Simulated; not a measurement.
Values are calculated unless marked as measured or tabulated.
At2+, 83 electrons, occupied as [Hg] 6p3.

Level of theory: scalar-relativistic Kohn-Sham, SCAN, spin-polarised, spherical densities, finite nucleus; open shells are filled with parallel spins first (spin-orbit coupling, left out, can overturn this in heavy ions); meta-GGA in the generalised Kohn-Sham scheme; Fermi nuclear charge, rms radius 5.5391 fm (a radial shooting solver on a logarithmic mesh with Libxc functionals).

Energy parts (eV):
| part | energy |
|---|---|
| total | -622118.99 |
| kinetic | 710289.03 |
| electron-nucleus | -1556861.39 |
| Hartree | 235668.80 |
| exchange-correlation | -11215.42 |

Orbitals (lengths in bohr, moments of r in powers of bohr):
orbital  occ.  eigenvalue (eV)       <r^4>      <r>
1s up       1        -95987.16   2.956e-07  0.01529
1s down     1        -95987.09   2.956e-07  0.01529
2s up       1        -17449.75  0.00004195  0.06428
2s down     1        -17449.71  0.00004195  0.06428
2p up       3        -14844.27  0.00003572  0.05882
2p down     3        -14844.21  0.00003572  0.05882
3s up       1        -4286.330    0.001492   0.1658
3s down     1        -4286.283    0.001492   0.1658
3p up       3        -3543.383    0.001698   0.1684
3p down     3        -3543.327    0.001698   0.1684
3d up       5        -2817.434    0.001309   0.1529
3d down     5        -2817.371    0.001309   0.1529
4s up       1        -1031.455     0.03172   0.3631
4s down     1        -1031.392     0.03173   0.3631
4p up       3        -787.0907     0.04290   0.3880
4p down     3        -787.0352     0.04290   0.3880
4d up       5        -513.5933     0.05653   0.4063
4d down     5        -513.5112     0.05651   0.4062
4f up       7        -215.5835     0.08108   0.4178
4f down     7        -215.4589     0.08104   0.4177
5s up       1        -208.6519      0.6927   0.7898
5s down     1        -208.6309      0.6961   0.7910
5p up       3        -138.3111       1.189   0.8947
5p down     3        -138.3948       1.182   0.8948
5d up       5         -59.4489       3.406    1.122
5d down     5         -59.1304       3.201    1.112
6s up       1         -38.9195       24.27    1.911
6s down     1         -36.2106       22.13    1.869
6p up       3         -24.5910       54.28    2.330

The highest occupied level is 6p up at -24.591 eV. The electron density at the nucleus is 3.805e+06 e/bohr^3 (large components only). The density falls to 0.001 e/bohr^3 at r = 4.00 bohr. For comparison, the ionisation energy in NIST's Atomic Spectra Database is 26.58 eV (semi-empirical). In exact Kohn-Sham theory the highest level is minus the ionisation energy, but local and semilocal functionals leave it too shallow, through self-interaction and a potential that decays too fast; potentials with the right tail come closer.

Empty levels of this run are not shown, since the potential may be unsettled where no density lies.

The calculation behind this took 0.36 s of wall time on one thread (processor not recorded).
